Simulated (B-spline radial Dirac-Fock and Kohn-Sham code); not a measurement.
**X-ray scattering factor of Db⁹⁴⁺**

System: dubnium as Db⁹⁴⁺ in the configuration [Ne] 3s1 (predicted ground configuration).

The computed values come from an atomic code on a B-spline grid: configuration-average Dirac-Fock orbitals. f₀ is the Fourier transform of the spherical electron density, S the Waller-Hartree incoherent function, and s = sin θ/λ. The electron scattering factor follows from the Mott-Bethe formula f_e = 0.023934 Å⁻¹·(Z − f₀)/s².

```csv
s (Å⁻¹),f₀,S,f_e (Å)
0,11.000,0.000,–
0.05,10.999,0.001,899.924
0.1,10.998,0.004,224.986
0.15,10.994,0.008,99.997
0.2,10.990,0.015,56.251
0.25,10.984,0.023,36.003
0.3,10.978,0.034,25.004
0.35,10.970,0.046,18.372
0.4,10.960,0.060,14.067
0.45,10.950,0.075,11.116
0.5,10.938,0.093,9.005
0.6,10.911,0.132,6.255
0.7,10.880,0.179,4.597
0.8,10.843,0.232,3.521
0.9,10.803,0.290,2.783
1,10.758,0.354,2.256
1.1,10.708,0.423,1.865
1.2,10.655,0.497,1.568
1.4,10.536,0.657,1.154
1.6,10.403,0.831,0.884
1.8,10.257,1.015,0.700
2,10.100,1.207,0.568
2.5,9.665,1.701,0.365
3,9.189,2.195,0.255
3.5,8.694,2.678,0.188
4,8.194,3.146,0.145
5,7.223,4.047,0.094
6,6.325,4.897,0.066
```

f₀ starts at the number of electrons, 11. The sum of ⟨r²⟩ over the electrons is 0.03376 bohr². For an ion f_e diverges as s goes to zero, because of the net charge.
